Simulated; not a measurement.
Reaction (ligand exchange at a B–N bond): `BN(C)CN` + `C[SiH](S)Cl` → `BS[SiH](C)Cl` + `CNCN`

Gas-phase electronic energies from the program, PBE0-D4/def2-TZVP geometries. CCSD(T)/CBS is the MP2 limit (def2-TZVPP, def2-QZVPP) plus CCSD(T) − MP2 in def2-TZVPP, frozen cores. DFT in def2-TZVPP. One conformer a species, not always the lowest.

```
        level  ΔE (eV)
       r2SCAN     0.66
HF/def2-QZVPP     0.63
```

Task: What does CCSD(T)/CBS give? (Best estimate.)

Result: Computed: +0.67 eV. The listed levels differ from it by -0.01, -0.04 eV.

Largest T1 diagnostic among the species: 0.012.

In def2-TZVPP, CCSD(T) changes the Hartree–Fock value by +0.06 eV (the triples alone add +0.00 eV) and MP2 changes it by +0.04 eV.

CCSD(T)/CBS has its own doubt, a few kJ/mol and more with outer-core shells, so smaller differences from it don't rank the levels.

Wall times of runs on species here: PBE0-D4/def2-TZVP vibrational analysis (3 runs), 1.8 to 2.9 min each. They ran on 2 to 4 threads of Arm Neoverse V1 (where recorded). Some shared hosts; development build.
